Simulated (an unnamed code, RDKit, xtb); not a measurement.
Species: C$_{4}$H$_{10}$O (charge 0, singlet). SMILES: CC(CO)C

Atoms: C1, C2, C3, C4, O5, H6, H7, H8, H9, H10, H11, H12, H13, H14, H15. Bonds: C1-C2, C1-H6, C1-H7, C1-H8, C2-C3, C2-C4, C2-H9, C3-H10, C3-H11, C3-H12, C4-O5, C4-H13, C4-H14, O5-H15.

Optimised bond lengths (Å) and angles (degrees) at several levels: GFN-FF with xtb; UFF with RDKit; HF/def2-TZVP with the unnamed code; SVWN5/def2-TZVP with the unnamed code; r2SCAN/def2-TZVP with the unnamed code; PBE0/def2-TZVP with the unnamed code; wB97X-V/def2-TZVP with the unnamed code.

```json
[
 {"coordinate": "C1-C2", "GFN-FF": "1.528", "UFF": "1.533", "HF/def2-TZVP": "1.528", "SVWN5/def2-TZVP": "1.508", "r2SCAN/def2-TZVP": "1.526", "PBE0/def2-TZVP": "(withheld)", "wB97X-V/def2-TZVP": "1.528"},
 {"coordinate": "C1-H6", "GFN-FF": "1.091", "UFF": "1.111", "HF/def2-TZVP": "1.084", "SVWN5/def2-TZVP": "1.102", "r2SCAN/def2-TZVP": "1.092", "PBE0/def2-TZVP": "(withheld)", "wB97X-V/def2-TZVP": "1.094"},
 {"coordinate": "C1-H7", "GFN-FF": "1.091", "UFF": "1.111", "HF/def2-TZVP": "1.085", "SVWN5/def2-TZVP": "1.103", "r2SCAN/def2-TZVP": "1.093", "PBE0/def2-TZVP": "(withheld)", "wB97X-V/def2-TZVP": "1.095"},
 {"coordinate": "C1-H8", "GFN-FF": "1.090", "UFF": "1.111", "HF/def2-TZVP": "1.087", "SVWN5/def2-TZVP": "1.105", "r2SCAN/def2-TZVP": "1.095", "PBE0/def2-TZVP": "(withheld)", "wB97X-V/def2-TZVP": "1.096"},
 {"coordinate": "C2-C4", "GFN-FF": "1.533", "UFF": "1.537", "HF/def2-TZVP": "1.521", "SVWN5/def2-TZVP": "1.504", "r2SCAN/def2-TZVP": "1.519", "PBE0/def2-TZVP": "(withheld)", "wB97X-V/def2-TZVP": "1.522"},
 {"coordinate": "C2-H9", "GFN-FF": "1.104", "UFF": "1.113", "HF/def2-TZVP": "1.087", "SVWN5/def2-TZVP": "1.108", "r2SCAN/def2-TZVP": "1.098", "PBE0/def2-TZVP": "(withheld)", "wB97X-V/def2-TZVP": "1.098"},
 {"coordinate": "C3-H11", "GFN-FF": "1.091", "UFF": "1.111", "HF/def2-TZVP": "1.082", "SVWN5/def2-TZVP": "1.101", "r2SCAN/def2-TZVP": "1.091", "PBE0/def2-TZVP": "(withheld)", "wB97X-V/def2-TZVP": "1.092"},
 {"coordinate": "C4-O5", "GFN-FF": "1.415", "UFF": "1.401", "HF/def2-TZVP": "1.403", "SVWN5/def2-TZVP": "1.406", "r2SCAN/def2-TZVP": "1.425", "PBE0/def2-TZVP": "(withheld)", "wB97X-V/def2-TZVP": "1.423"},
 {"coordinate": "C2-C1-H6", "GFN-FF": "111.5", "UFF": "110.2", "HF/def2-TZVP": "110.8", "SVWN5/def2-TZVP": "111.2", "r2SCAN/def2-TZVP": "110.8", "PBE0/def2-TZVP": "(withheld)", "wB97X-V/def2-TZVP": "110.8"},
 {"coordinate": "C2-C1-H7", "GFN-FF": "111.5", "UFF": "110.2", "HF/def2-TZVP": "111.6", "SVWN5/def2-TZVP": "112.0", "r2SCAN/def2-TZVP": "111.7", "PBE0/def2-TZVP": "(withheld)", "wB97X-V/def2-TZVP": "111.7"},
 {"coordinate": "C2-C1-H8", "GFN-FF": "110.7", "UFF": "110.7", "HF/def2-TZVP": "111.2", "SVWN5/def2-TZVP": "110.5", "r2SCAN/def2-TZVP": "110.7", "PBE0/def2-TZVP": "(withheld)", "wB97X-V/def2-TZVP": "110.8"},
 {"coordinate": "H6-C1-H7", "GFN-FF": "107.9", "UFF": "108.0", "HF/def2-TZVP": "107.7", "SVWN5/def2-TZVP": "107.9", "r2SCAN/def2-TZVP": "107.9", "PBE0/def2-TZVP": "(withheld)", "wB97X-V/def2-TZVP": "107.9"},
 {"coordinate": "H6-C1-H8", "GFN-FF": "107.5", "UFF": "108.8", "HF/def2-TZVP": "107.6", "SVWN5/def2-TZVP": "107.3", "r2SCAN/def2-TZVP": "107.5", "PBE0/def2-TZVP": "(withheld)", "wB97X-V/def2-TZVP": "107.6"}
]
```

Fill in the missing entries.


- C1-C2, PBE0/def2-TZVP: 1.521
- C1-H6, PBE0/def2-TZVP: 1.092
- C1-H7, PBE0/def2-TZVP: 1.093
- C1-H8, PBE0/def2-TZVP: 1.095
- C2-C4, PBE0/def2-TZVP: 1.516
- C2-H9, PBE0/def2-TZVP: 1.097
- C3-H11, PBE0/def2-TZVP: 1.091
- C4-O5, PBE0/def2-TZVP: 1.414
- C2-C1-H6, PBE0/def2-TZVP: 110.9
- C2-C1-H7, PBE0/def2-TZVP: 111.8
- C2-C1-H8, PBE0/def2-TZVP: 111.0
- H6-C1-H7, PBE0/def2-TZVP: 107.8
- H6-C1-H8, PBE0/def2-TZVP: 107.4
